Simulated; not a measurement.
Results of a calculation; reference values are marked as such.
Po22+, 62 electrons, occupied as [Kr] 4d10 4f14 5s2.

Level of theory: scalar-relativistic Kohn-Sham, r2SCAN, spin-polarised, spherical densities, finite nucleus; meta-GGA in the generalised Kohn-Sham scheme; Fermi nuclear charge, rms radius 5.5628 fm (a radial shooting solver on a logarithmic mesh with Libxc functionals).

Energy parts (hartree):
part                       energy
total                 -21999.1508
kinetic                25047.8635
electron-nucleus      -53797.9885
Hartree                 7134.2013
exchange-correlation    -383.2271

Orbitals (lengths in bohr, moments of r in powers of bohr):
| orbital | occ. | eigenvalue (hartree) | <r^4> | <r> |
|---|---|---|---|---|
| 1s | 2 | -3449.958 | 3.139e-07 | 0.01554 |
| 2s | 2 | -640.2392 | 0.00004475 | 0.06536 |
| 2p | 6 | -549.1671 | 0.00003775 | 0.05966 |
| 3s | 2 | -170.5720 | 0.001589 | 0.1684 |
| 3p | 6 | -144.5208 | 0.001794 | 0.1708 |
| 3d | 10 | -118.7186 | 0.001378 | 0.1549 |
| 4s | 2 | -54.49128 | 0.03335 | 0.3682 |
| 4p | 6 | -45.86817 | 0.04413 | 0.3918 |
| 4d | 10 | -36.08238 | 0.05592 | 0.4077 |
| 4f | 14 | -25.34614 | 0.06847 | 0.4107 |
| 5s | 2 | -23.67647 | 0.4955 | 0.7368 |

The highest occupied level is 5s at -644.27 eV. For comparison, the ionisation energy in NIST's Atomic Spectra Database is 670 eV (theoretical). In exact Kohn-Sham theory the highest level is minus the ionisation energy; the functional's error, spin-orbit coupling or QED terms that a run lacks, the filling of open shells and the uncertainty of a tabulated value can all part the two. The electron density at the nucleus is 3.488e+06 e/bohr^3 (large components only). Summed over all electrons, <r^2> = 7.815 bohr^2, which gives a Langevin (diamagnetic) susceptibility term of -6.19 x 10^-6 cm^3/mol. The density falls to 0.001 e/bohr^3 at r = 1.54 bohr.

Beside tabulated values, note that scalar-relativistic runs lack spin-orbit coupling.

The run behind this took 0.24 s on one thread (processor not recorded).
